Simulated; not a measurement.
All-electron atom: K+ in [Ne] 3p6 3d2 (not the ground configuration).

Calculated with a radial shooting solver on a logarithmic mesh with Libxc functionals: Dirac Kohn-Sham, PBEsol, spin-unpolarised, spherical densities, point nucleus; open shells fill j = l - 1/2 first.

Energy parts (hartree):
| part | energy |
|---|---|
| total | -598.25621 |
| kinetic | 602.29115 |
| electron-nucleus | -1417.07229 |
| Hartree | 248.49845 |
| exchange-correlation | -31.97353 |

Orbitals (lengths in bohr, moments of r in powers of bohr; r(90%) holds 90 % of the orbital's charge):
orbital  occ.  eigenvalue (hartree)  r(90%)  small-component weight
1s1/2       2             -129.9309   0.145                4.59e-03
2s1/2       2             -13.56253   0.604                7.56e-04
2p1/2       2             -10.96036   0.576                7.36e-04
2p3/2       4             -10.85374   0.580                7.30e-04
3p1/2       2              -1.12557    2.09                1.20e-04
3p3/2       4              -1.11460    2.11                1.19e-04
3d3/2       2              -0.26438    3.65                5.42e-05
3d5/2       0              -0.26384    3.66                5.41e-05

The highest occupied level is 3d3/2 at -7.194 eV. Summed over all electrons, <r^2> = 25.89 bohr^2, which gives a Langevin (diamagnetic) susceptibility term of -20.5 x 10^-6 cm^3/mol.

Cost: the calculation behind this took 0.11 s on one thread of Arm Neoverse N1. The host was shared, so the time is rough.
